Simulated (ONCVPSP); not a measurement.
**Pseudopotential generation for neptunium (Np): ONCV, revPBE, scalar-relativistic.**

```
Element                 : neptunium
Generator               : ONCVPSP 4.0.1
Type                    : optimised norm-conserving Vanderbilt (ONCV)
Functional              : revPBE
Relativity              : scalar-relativistic
Frozen core             : [Xe] 4f14 5d10
Valence charge          : 15
Reference configuration : 5f4 6s2 6p6 6d1 7s2
Partial waves           : 6s+7s: rc 2.60 bohr, ncon 4, nbas 8, qcut 4.6 1/bohr, 3 projectors, debl 2.3 Ha; 6p: rc 1.70 bohr, ncon 5, nbas 10, qcut 5.3 1/bohr, 2 projectors, debl 1.2 Ha; 6d: rc 3.10 bohr, ncon 3, nbas 6, qcut 2.7 1/bohr, 1 projector; 5f: rc 1.45 bohr, ncon 3, nbas 8, qcut 10.1 1/bohr, local
Local potential         : the f channel
Core correction         : Teter function, fcfact 5.75, rcfact 1.6
```

All-electron outer shells of the reference configuration (revPBE, scalar-relativistic, ld1.x):

```tsv
shell	level (eV)	outermost node (bohr)	outermost maximum (bohr)
5d	-104.64	0.42	0.78
6s	-49.93	0.76	1.32
6p	-23.97	0.87	1.58
7s	-4.25	1.71	3.42
5f	-4.25	0.43	1.02
6d	-2.22	1.05	2.35
```

Q: Estimate the cutoffs (Ha) at which the residual kinetic energy of the hardest occupied pseudo-wave falls to 1 and 0.1 mHa per electron.

A: 43 Ha and 48 Ha.

Q: Does the potential have ghost states?

A: Ghosts flagged at negative energy: s at -66.4 eV, d at -4.8 eV, p at -2.50 eV; no localised positive-energy state flagged. A true bound ghost makes a file unfit for plane-wave use.

Q: Which valence shell sets the plane-wave cutoff?

A: 5f: 43 Ha for 1 mHa per electron, against 14 Ha for 6p.

4 of 4 tests not solved or not reliable.

The ONCVPSP run behind this took 11 s on one thread (processor not recorded).
